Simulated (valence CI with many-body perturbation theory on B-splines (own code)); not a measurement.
At LXXI: electric-dipole lines

Level of theory: relativistic CI+MBPT: five valence electrons over a frozen Dirac-Fock core [Ne], radial functions for each j: 9 s, 9 p, 8 d, 6 f, 3 g, 1 h, with the one-electron correlation potential Σ1 (screened to all orders), the two-electron term Σ2, the three-electron term Σ3, Breit, model QED; selected single and double excitations, second order for the rest (own B-spline code, finite nucleus).

No measured spectrum was set against this ion. As an estimate, large intervals hold to a few tenths of a per cent, small ones and those within an open d or f shell to about a per cent. Among the levels kept, up to 610 cm⁻¹ of a level comes from second order outside the variational space, and about a tenth of that is noise between levels of different J, which matters for small intervals.

Lines 1 to 50 of 217 in falling wavelength, among levels below 1469.0 eV, chosen from the strongest by gf and those to the six lowest levels. Wavelengths and rates use the calculated energies. Electric multipoles are in the length gauge, E1 and E2 with the static RPA response of the core. Weak lines are less certain than strong ones. Lines between different terms over intervals too small for the method are left out, as are lines whose strength nearly cancels. The highest levels of a list are the least certain.

Levels are named by their leading jj configuration (3d3/2^4 stands for four electrons in 3d with j = 3/2), which in mixed levels can hold well under half, so a name can repeat and another be missing. Letters in brackets count levels of one name in rising energy.

| λ vac (Å) | Upper | Lower | A (s⁻¹) | S (a.u.) |
| --- | --- | --- | --- | --- |
| 82.08 | (3s 3p1/2^2 3p3/2 3d3/2) J=5/2 [a] | (3s^2 3p1/2 3p3/2 3d3/2) J=3/2 [b] | 2.72e+09 | 4.46e-03 |
| 80.90 | (3s 3p1/2^2 3d3/2^2) J=3/2 | (3s^2 3p1/2 3d3/2^2) J=3/2 | 2.45e+09 | 2.56e-03 |
| 74.86 | (3s 3p1/2^2 3d3/2^2) J=5/2 | (3s^2 3p1/2 3d3/2^2) J=3/2 | 1.00e+10 | 1.24e-02 |
| 68.36 | (3s 3p1/2^2 3p3/2 3d3/2) J=7/2 | (3s^2 3p1/2 3p3/2 3d3/2) J=5/2 [b] | 1.26e+10 | 1.58e-02 |
| 67.02 | (3s 3p1/2^2 3p3/2 3d3/2) J=3/2 [b] | (3s^2 3p1/2 3p3/2 3d3/2) J=3/2 [b] | 6.95e+09 | 4.13e-03 |
| 66.08 | (3s 3p1/2^2 3p3/2 3d3/2) J=3/2 [b] | (3s^2 3p1/2 3p3/2 3d3/2) J=1/2 [b] | 4.01e+09 | 2.28e-03 |
| 61.05 | (3s 3p1/2^2 3p3/2 3d5/2) J=7/2 [a] | (3s^2 3p1/2 3p3/2 3d5/2) J=7/2 [b] | 1.11e+10 | 1.00e-02 |
| 60.88 | (3s 3p1/2^2 3p3/2 3d5/2) J=9/2 | (3s^2 3p1/2 3p3/2 3d5/2) J=9/2 | 1.72e+10 | 1.91e-02 |
| 60.57 | (3s 3p1/2^2 3p3/2 3d3/2) J=5/2 [a] | (3s^2 3p1/2 3p3/2 3d3/2) J=7/2 | 3.76e+09 | 2.47e-03 |
| 60.57 | (3s 3p1/2^2 3p3/2 3d3/2) J=1/2 [b] | (3s^2 3p1/2 3p3/2 3d3/2) J=1/2 [b] | 1.58e+10 | 3.46e-03 |
| 60.20 | (3s 3p1/2^2 3p3/2^2) J=5/2 | (3s^2 3p1/2 3p3/2^2) J=5/2 | 1.53e+10 | 9.91e-03 |
| 60.07 | (3s 3p1/2^2 3p3/2 3d5/2) J=7/2 [a] | (3s^2 3p1/2 3p3/2 3d5/2) J=5/2 [b] | 1.67e+10 | 1.43e-02 |
| 59.45 | (3s 3p1/2^2 3d3/2^2) J=3/2 | (3s^2 3p1/2 3d3/2^2) J=5/2 | 1.69e+10 | 6.99e-03 |
| 58.53 | (3s 3p1/2^2 3p3/2 3d3/2) J=5/2 [b] | (3s^2 3p1/2 3p3/2 3d3/2) J=5/2 [b] | 6.38e+09 | 3.79e-03 |
| 57.46 | (3s 3p1/2^2 3p3/2 3d3/2) J=3/2 [a] | (3s^2 3p1/2 3p3/2 3d3/2) J=3/2 [a] | 1.23e+10 | 4.62e-03 |
| 57.17 | (3s 3p1/2^2 3p3/2 3d3/2) J=3/2 [a] | (3s^2 3p1/2 3p3/2 3d3/2) J=1/2 [a] | 5.00e+09 | 1.84e-03 |
| 56.86 | (3s 3p1/2^2 3p3/2 3d3/2) J=7/2 | (3s^2 3p1/2 3p3/2 3d3/2) J=7/2 | 2.39e+10 | 1.73e-02 |
| 56.71 | (3s 3p1/2^2 3p3/2 3d5/2) J=9/2 | (3s^2 3p1/2 3p3/2 3d5/2) J=7/2 [a] | 3.95e+10 | 3.56e-02 |
| 56.61 | (3s 3p1/2^2 3p3/2 3d3/2) J=1/2 [a] | (3s^2 3p1/2 3p3/2 3d3/2) J=3/2 [a] | 1.78e+10 | 3.19e-03 |
| 56.60 | (3s 3p1/2^2 3p3/2 3d3/2) J=5/2 [a] | (3s^2 3p1/2 3p3/2 3d3/2) J=5/2 [a] | 2.34e+10 | 1.26e-02 |
| 56.54 | (3s 3p1/2^2 3p3/2 3d5/2) J=5/2 [a] | (3s^2 3p1/2 3p3/2 3d5/2) J=5/2 [a] | 2.50e+10 | 1.34e-02 |
| 56.49 | (3s 3p1/2^2 3p3/2^2) J=5/2 | (3s^2 3p1/2 3p3/2^2) J=3/2 | 2.49e+10 | 1.33e-02 |
| 56.44 | (3s 3p1/2^2 3p3/2^2) J=3/2 | (3s^2 3p1/2 3p3/2^2) J=1/2 | 1.06e+07 | 3.76e-06 |
| 56.33 | (3s 3p1/2^2 3p3/2 3d3/2) J=1/2 [a] | (3s^2 3p1/2 3p3/2 3d3/2) J=1/2 [a] | 2.48e+10 | 4.38e-03 |
| 56.12 | (3s 3p1/2^2 3d3/2^2) J=5/2 | (3s^2 3p1/2 3d3/2^2) J=5/2 | 2.83e+10 | 1.48e-02 |
| 56.01 | (3s 3p1/2^2 3p3/2 3d3/2) J=3/2 [a] | (3s^2 3p1/2 3p3/2 3d3/2) J=5/2 [a] | 2.03e+10 | 7.04e-03 |
| 55.85 | (3s 3p1/2^2 3p3/2 3d5/2) J=7/2 [b] | (3s^2 3p1/2 3p3/2 3d5/2) J=7/2 [b] | 6.80e+09 | 4.68e-03 |
| 55.52 | (3s 3p1/2^2 3p3/2 3d5/2) J=5/2 [a] | (3s^2 3p1/2 3p3/2 3d5/2) J=3/2 [a] | 3.57e+10 | 1.81e-02 |
| 55.26 | (3s 3p1/2^2 3p3/2 3d5/2) J=1/2 | (3s^2 3p1/2 3p3/2 3d5/2) J=3/2 [b] | 4.68e+10 | 7.80e-03 |
| 55.19 | (3s 3p1/2^2 3p3/2^2) J=1/2 | (3s^2 3p1/2 3p3/2^2) J=1/2 | 5.10e+10 | 8.47e-03 |
| 55.03 | (3s 3p1/2^2 3p3/2 3d5/2) J=7/2 [b] | (3s^2 3p1/2 3p3/2 3d5/2) J=5/2 [b] | 1.51e+10 | 9.90e-03 |
| 54.66 | (3s^2 3p1/2 3d3/2^2) J=5/2 | (3s^2 3p1/2 3p3/2 3d3/2) J=3/2 [b] | 5.02e+09 | 2.43e-03 |
| 54.64 | (3s 3p1/2^2 3p3/2 3d5/2) J=3/2 [b] | (3s^2 3p1/2 3p3/2 3d5/2) J=1/2 | 3.21e+10 | 1.03e-02 |
| 53.69 | (3s 3p1/2^2 3p3/2 3d5/2) J=3/2 [b] | (3s^2 3p1/2 3p3/2 3d5/2) J=3/2 [b] | 4.13e+10 | 1.26e-02 |
| 53.43 | (3s 3p1/2^2 3p3/2 3d5/2) J=3/2 [a] | (3s^2 3p1/2 3p3/2 3d5/2) J=5/2 [a] | 4.35e+10 | 1.31e-02 |
| 53.34 | (3s 3p1/2^2 3p3/2 3d3/2) J=7/2 | (3s^2 3p1/2 3p3/2 3d3/2) J=5/2 [a] | 6.22e+09 | 3.73e-03 |
| 53.29 | (3s 3p1/2^2 3p3/2 3d5/2) J=7/2 [a] | (3s^2 3p1/2 3p3/2 3d5/2) J=9/2 | 1.36e+10 | 8.12e-03 |
| 53.14 | (3s 3p1/2^2 3d3/2^2) J=3/2 | (3s 3p1/2^2 3p3/2 3d3/2) J=1/2 [b] | 5.32e+09 | 1.58e-03 |
| 52.86 | (3s^2 3p1/2 3p3/2^2) J=3/2 | (3s^2 3p1/2^2 3d5/2) J=5/2 | 9.12e+06 | 2.66e-06 |
| 52.52 | (3s 3p1/2^2 3p3/2 3d5/2) J=3/2 [a] | (3s^2 3p1/2 3p3/2 3d5/2) J=3/2 [a] | 1.25e+10 | 3.58e-03 |
| 52.06 | (3s 3p1/2^2 3p3/2 3d3/2) J=5/2 [a] | (3s 3p1/2^2 3p3/2^2) J=3/2 | 1.74e+10 | 7.28e-03 |
| 52.04 | (3s 3p1/2^2 3p3/2 3d5/2) J=5/2 [b] | (3s^2 3p1/2 3p3/2 3d5/2) J=7/2 [b] | 4.98e+10 | 2.08e-02 |
| 52.04 | (3s 3p1/2^2 3p3/2^2) J=3/2 | (3s^2 3p1/2 3p3/2^2) J=5/2 | 4.36e+10 | 1.21e-02 |
| 51.94 | (3s 3p1/2^2 3p3/2 3d3/2) J=1/2 [a] | (3s 3p1/2^2 3p3/2^2) J=1/2 | 1.18e+10 | 1.64e-03 |
| 51.56 | (3s 3p1/2^2 3p3/2 3d3/2) J=3/2 [a] | (3s 3p1/2^2 3p3/2^2) J=3/2 | 1.07e+10 | 2.90e-03 |
| 51.55 | (3s 3p1/2^2 3d3/2^2) J=3/2 | (3s 3p1/2^2 3p3/2 3d3/2) J=5/2 [b] | 5.46e+10 | 1.48e-02 |
| 51.33 | (3s 3p1/2^2 3p3/2 3d5/2) J=5/2 [b] | (3s^2 3p1/2 3p3/2 3d5/2) J=5/2 [b] | 2.45e+10 | 9.82e-03 |
| 50.97 | (3s^2 3p1/2 3p3/2 3d3/2) J=1/2 [a] | (3s^2 3p1/2 3p3/2^2) J=1/2 | 7.88e+09 | 1.03e-03 |
| 50.86 | (3s^2 3p1/2 3d3/2^2) J=5/2 | (3s^2 3p1/2 3p3/2 3d3/2) J=5/2 [b] | 1.76e+10 | 6.85e-03 |
| 50.77 | (3s^2 3p1/2 3d3/2 3d5/2) J=5/2 [a] | (3s^2 3p1/2 3p3/2 3d5/2) J=3/2 [b] | 4.24e+09 | 1.64e-03 |

The calculation behind this took 3 min of wall time on one thread of Arm Neoverse V2. The host was shared with other jobs, which can slow a run.
